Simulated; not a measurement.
[closo-1-(SMe)B5H4]2- (CH7B5S²⁻). Total charge -2; triplet. Geometry PBE-D4/def2-SVPD, that of the charge -2 singlet.

Cartesian coordinates in Å:
```
B -0.023 1.774 -0.803
B 1.254 0.465 -0.733
B -0.399 0.194 -0.440
B 1.501 1.963 -0.040
B 0.378 1.030 0.803
H -0.642 2.623 -1.453
H 2.030 -0.308 -1.303
S -1.749 -1.057 -0.729
C -1.296 -2.406 0.451
H -0.285 -2.800 0.213
H -2.042 -3.231 0.386
H -1.270 -2.008 1.487
H 2.352 2.827 0.141
H 0.191 0.934 2.020
```

A multiply charged anion in the gas phase is held together partly by the finite basis. Removing one electron lowers the energy by 2.27 eV at PBE0-D4/def2-TZVPD, so it isn't bound. At PBE-D4/def2-TZVPD, r2SCAN-D4/def2-TZVPD, PBE0-D4/def2-TZVPD the highest occupied level of the charge -2 triplet lies above zero (up to 4.52 eV). By energy differences it is unbound by 3.26 eV (vertical, against the charge -1 doublet, at PBE0-D4/def2-TZVPD) and held by the finite basis. At PBE0-D4/def2-TZVPD a singlet of charge -2 lies 0.99 eV below the triplet at the same geometry.

(1) Estimate the α-spin orbital energies around the gap (eV) with PBE-D4/def2-TZVPD, r2SCAN-D4/def2-TZVPD, PBE0-D4/def2-TZVPD.

Results:

(1) 
| orbital | PBE-D4/def2-TZVPD | r2SCAN-D4/def2-TZVPD | PBE0-D4/def2-TZVPD |
| --- | --- | --- | --- |
| HOMO−5 | 0.04 | -0.21 | -1.19 |
| HOMO−4 | 0.62 | 0.41 | -0.54 |
| HOMO−3 | 0.69 | 0.45 | -0.48 |
| HOMO−2 | 1.97 | 1.72 | 0.90 |
| HOMO−1 | 2.06 | 1.90 | 1.05 |
| HOMO | 4.45 | 4.52 | 4.20 |
| LUMO | 4.92 | 5.23 | 5.24 |
| LUMO+1 | 5.06 | 5.29 | 5.44 |
| LUMO+2 | 5.10 | 5.42 | 5.46 |
| LUMO+3 | 5.44 | 5.75 | 5.76 |
| LUMO+4 | 5.53 | 5.89 | 5.93 |
| LUMO+5 | 5.58 | 5.91 | 5.97 |
| β HOMO | 2.21 | 2.09 | 1.25 |
| β LUMO | 2.65 | 2.86 | 3.39 |

Wall times with 14 atoms in the input: PBE-D4/def2-TZVPD single point, 58 s; r2SCAN-D4/def2-TZVPD single point, 86 s; PBE0-D4/def2-TZVPD single point, 2.3 min. They ran on 4 threads of Intel Xeon at 2.7 GHz. Launch command: `dft run in.yaml --threads 4 --pin off --events-out ev --progress --plain --max-ram 4787MiB`. This isn't a like-for-like benchmark. The hosts were shared with other jobs. The program was a development build.
